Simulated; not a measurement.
Input file:

```yaml
crystal:
  periodic: [false, false, false]
  atoms:
    - { symbol: C, position_ang: [2.1267, -0.6167, 1.6696] }
    - { symbol: C, position_ang: [1.3882, 0.2494, 0.8601] }
    - { symbol: B, position_ang: [0.4345, -0.2594, -0.3197] }
    - { symbol: C, position_ang: [0.3511, -1.8039, -0.6092] }
    - { symbol: Si, position_ang: [-0.4858, 1.0399, -1.4021] }
    - { symbol: "N", position_ang: [-1.5637, 2.0267, -0.3458] }
    - { symbol: C, position_ang: [-2.4964, 1.4757, 0.3217] }
    - { symbol: H, position_ang: [2.0726, -1.6328, 1.5339] }
    - { symbol: H, position_ang: [2.7045, -0.1462, 2.4896] }
    - { symbol: H, position_ang: [1.4731, 1.3244, 1.0442] }
    - { symbol: H, position_ang: [-0.1502, -2.3166, 0.3126] }
    - { symbol: H, position_ang: [-0.4001, -1.9547, -1.4398] }
    - { symbol: H, position_ang: [1.2089, -2.2397, -0.8761] }
    - { symbol: H, position_ang: [-1.3113, 0.3719, -2.3937] }
    - { symbol: H, position_ang: [0.4838, 1.9202, -2.0325] }
    - { symbol: H, position_ang: [-2.7091, 0.4392, 0.2867] }
    - { symbol: H, position_ang: [-1.79925, 2.97601, 0.00766] }
basis:
  gaussian: { orbitals: STO-3G }
hamiltonian:
  xc: pbe
relax:
  f_tol: 0.02
  max_steps: 50
```

Run as:

```bash
$ dft run input.yaml --threads 1 --pin off --max-ram 2048MiB --backend cpu --events-out ev --progress --plain --runs-dir out
```

Hardware: 1 thread of Intel(R) Xeon(R) 6975P-C (Granite Rapids) (shared host).

Q: Roughly how long does this run take, and how much memory?

A: 110 s, with a peak of 0.18 GiB, for 26 ionic steps.
